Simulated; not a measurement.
Ligand exchange through a proton shuttle

Start structure (Si$_{4}$H$_{13}$O$_{2}$F, closed shell), relaxed at PBE0-D4/def2-TZVP:

Si1  (-0.689, -0.856, -0.538)
Si2  (1.556, -0.233, -0.831)
Si3  (-1.435, -0.309, 1.618)
Si4  (-0.906, -3.159, -0.927)
F5  (-1.589, -0.106, -1.663)
H6  (0.146, 2.608, 0.096)
O7  (-0.584, 1.998, -0.107)
H8  (1.781, 3.713, 1.485)
O9  (1.738, 3.371, 0.588)
H10  (2.439, -1.405, -1.095)
H11  (1.692, 0.712, -1.972)
H12  (2.091, 0.434, 0.393)
H13  (-0.401, 0.449, 2.369)
H14  (-2.695, 0.475, 1.542)
H15  (-1.714, -1.561, 2.382)
H16  (-2.308, -3.628, -0.751)
H17  (-0.048, -3.857, 0.073)
H18  (-0.444, -3.543, -2.289)
H19  (-0.967, 2.278, -0.941)
H20  (2.337, 2.618, 0.567)
(Å)

The step: Si₄H₉F ([F][Si]([SiH3])([SiH3])[SiH3]) + H₂O + H₂O → Si₃H₇OF ([OH][Si]([F])([SiH3])[SiH3]) + SiH₄ + H₂O; bonds formed: Si1–O7, Si2–H8, H6–O9; bonds broken: Si1–Si2, H6–O7, H8–O9. Program: an electronic-structure code. Basis: def2-TZVPP and def2-QZVPP. Cores are frozen in the correlated methods. Extrapolation: Hartree–Fock as exp(−7.88 √X), correlation as X^−2.97. Energies below are by CCSD(T) at an estimated basis limit (MP2 extrapolated from triple and quadruple zeta, plus CCSD(T) − MP2 in triple zeta).

Q: What are the electronic barrier and the energy of the step, from the start structure to the end structure? (An estimate is asked for; the value comes from the calculation.)

A: Computed: Barrier 1.555 eV; step energy -0.831 eV (downhill); reverse barrier, their difference, 2.386 eV. Barrier and step energy count from the start structure, the reverse barrier from the end structure.

The saddle point: One imaginary mode of 528i cm⁻¹.
| pair | start (Å) | saddle (Å) | end (Å) |
| --- | --- | --- | --- |
| Si1–O7 | 2.89 | 1.77 | 1.66 |
| Si2–H8 | 4.58 | 2.08 | 1.49 |
| H6–O9 | 1.83 | 1.17 | 0.97 |
| Si1–Si2 | 2.35 | 2.97 | 4.29 |
| H6–O7 | 0.97 | 1.21 | 1.94 |
| H8–O9 | 0.96 | 1.06 | 3.22 |

Zero-point energy (harmonic, PBE0-D4): ZPE is 3.454 eV at the start and 3.370 eV at the saddle, so the barrier goes from 1.555 to 1.471 eV.

The T1 diagnostic stays at or below 0.014.

Labels in which every atom is bracketed show which atoms are joined, not bond orders.

For scale, one of the runs: CCSD(T)/def2-TZVPP, 443 basis functions, launched by `dft run in.yaml --threads 4 --pin off --events-out ev --progress --plain --max-ram 46080MiB --backend cuda --devices 0, --max-vram 37GiB`. Hardware: 4 CPU threads of an AMD EPYC 7R13 and a share of one NVIDIA H100, shared host. Wall time 27 s; peak host memory 1.1 GiB.
